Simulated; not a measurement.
Two members of one family (Same ligands, another metal), computed with an electronic-structure code in the gas phase; def2 core potentials for Ag, no spin–orbit coupling. The two geometries come from different levels. Binding counts from free atoms in the multiplicity of their measured ground term, without zero-point energy. Names give formal oxidation states. A dash marks a value that wasn't run or was left out as unsound. The structures are stationary points that may keep the symmetry of their start. Remarks come from the PBE and PBE0 runs and from stability tests at other levels; not every state was tested. A HOMO above zero means that the electron is unbound at that level and held by the basis, or that self-interaction error raises the level; the energy of removing that electron tells which. HOMO above LUMO (over both spins in singlets and doublets, within one spin in higher multiplets; at PBE or PBE0), or a gap under 0.15 eV within one spin, warns that the state may not be the lowest or that an electron is smeared out.

First: Ag(CO)Cl (singlet, charge 0, PBE-D4/def2-TZVP geometry).

```csv
atom,x (Å),y (Å),z (Å)
Ag1,0.333,-0.613,-0.047
C2,-0.598,1.102,0.078
O3,-1.141,2.100,0.153
Cl4,1.406,-2.589,-0.184
```

```
               level  HOMO (eV)  LUMO (eV)  gap (eV)  vertical IE (eV)  vertical EA (eV)  vertical triplet (eV)  binding per atom (eV)
    PBE-D4/def2-TZVP      -6.62      -3.59      3.02             10.12                 –                   4.42                   4.10
 r2SCAN-D4/def2-TZVP      -6.86      -3.46      3.40             10.16                 –                   4.48                   3.95
r2SCAN-D4/def2-TZVPD      -6.90      -3.49      3.41                 –              0.62                      –                   3.95
  B3LYP-D4/def2-TZVP      -7.51      -2.95      4.57                 –                 –                      –                   3.80
  PBE0-D4/def2-TZVPD      -7.78      -2.73      5.05                 –              0.64                      –                   3.86
```

Metal–donor distances: 1 × C 1.96 Å, 1 × Cl 2.25 Å. Remarks: gap within one spin near zero at PBE or PBE0 (+1 doublet), HOMO above zero (-1 doublet), gap within one spin near zero at PBE or PBE0 (triplet).

Second: Cu(CO)Cl (singlet, charge 0, r2SCAN-D4/def2-TZVP geometry).

```xyz
4

Cu    0.600    0.260    0.002
C    -1.026   -0.445   -0.004
O    -2.066   -0.896   -0.007
Cl    2.492    1.081    0.009
```

Question: Estimate the same table for the second.

Answer: 
```tsv
level	HOMO (eV)	LUMO (eV)	gap (eV)	vertical IE (eV)	vertical EA (eV)	vertical triplet (eV)	binding per atom (eV)
PBE-D4/def2-TZVP	-6.74	-3.47	3.27	10.20	–	4.27	4.38
r2SCAN-D4/def2-TZVP	-7.00	-3.35	3.65	10.26	–	4.16	4.26
r2SCAN-D4/def2-TZVPD	-7.08	-3.41	3.67	–	0.54	–	4.26
B3LYP-D4/def2-TZVP	-7.65	-2.84	4.81	–	–	–	4.05
PBE0-D4/def2-TZVPD	-7.98	-2.68	5.30	–	0.58	–	4.11
```

Metal–donor distances: 1 × C 1.77 Å, 1 × Cl 2.06 Å. Remarks: gap within one spin near zero at PBE or PBE0 (+1 doublet), HOMO above zero (-1 doublet).

Timing: 26 timed runs behind this (inputs of 4 atoms) needed 0.85 to 68 s of wall time each (median 5.4 s), on 4 threads of Arm Neoverse V1 or Arm Neoverse V2. Among them: B3LYP-D4/def2-TZVP single point (2 runs), 1.1 to 1.4 s each; PBE0-D4/def2-TZVP single point (2 runs), 1.1 to 2 s each; PBE-D4/def2-TZVP single point (6 runs), 0.85 to 21 s each; r2SCAN-D4/def2-TZVP relaxation, 8 s; r2SCAN-D4/def2-TZVPD single point (4 runs), 2.8 to 49 s each; r2SCAN-D4/def2-TZVP single point (6 runs), 2.3 to 68 s each. Launch command: `dft run in.yaml --threads 4 --pin off --events-out ev --progress --plain --max-ram 3916MiB`. Each time covers all that its run computed. The hosts were shared, so the times are rough. The program was a development build.
